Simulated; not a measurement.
A made-up structure of CH3OSSi (charge +1), closed shell:

Si1  (-1.191, 0.015, 0.635)
C2  (0.333, 0.938, 0.193)
O3  (1.236, 0.063, -0.247)
S4  (0.293, -1.223, -0.760)
H5  (-2.254, 0.452, -0.315)
H6  (0.770, 1.910, 0.416)
H7  (2.125, 0.435, -0.141)
(Å)

It is relaxed with PBE-D4/def2-SVP and then PBE0-D4/def2-TZVP. Atoms count as bonded within 1.22 times the sum of their covalent radii (H–H: 0.88 Å). The end point is not checked to be a true minimum.

**Question.** Does its bonding change? (Judge from chemistry; the calculation decides.)

**Answer.** The calculation gives: No: no bond forms or breaks.

Where it ends: The first stage lowers the energy by 1.23 eV in 13 steps. It ends as CH₃OSSi ([CH]1[OH][S][SiH]1), total charge +1:
```json
{"atom": "Si1", "x (Å)": "-1.0392", "y (Å)": "0.1755", "z (Å)": "0.0506"}
{"atom": "C2", "x (Å)": "0.3502", "y (Å)": "1.1656", "z (Å)": "0.1661"}
{"atom": "O3", "x (Å)": "1.3330", "y (Å)": "0.2118", "z (Å)": "-0.4276"}
{"atom": "S4", "x (Å)": "0.3521", "y (Å)": "-1.2162", "z (Å)": "-0.8062"}
{"atom": "H5", "x (Å)": "-2.5026", "y (Å)": "0.1739", "z (Å)": "0.1552"}
{"atom": "H6", "x (Å)": "0.7868", "y (Å)": "2.1158", "z (Å)": "0.4296"}
{"atom": "H7", "x (Å)": "2.0319", "y (Å)": "-0.0367", "z (Å)": "0.2131"}
```

Labels in which every atom is bracketed show which atoms are joined, not bond orders.

For scale, one of the runs: PBE0-D4/def2-TZVP relaxation, 154 basis functions, launched by `dft run in.yaml --threads 2 --pin off --events-out ev --progress --plain --max-ram 4352MiB`. Hardware: 2 CPU threads of an AMD EPYC 7R13, shared host. Wall time about 25 s.
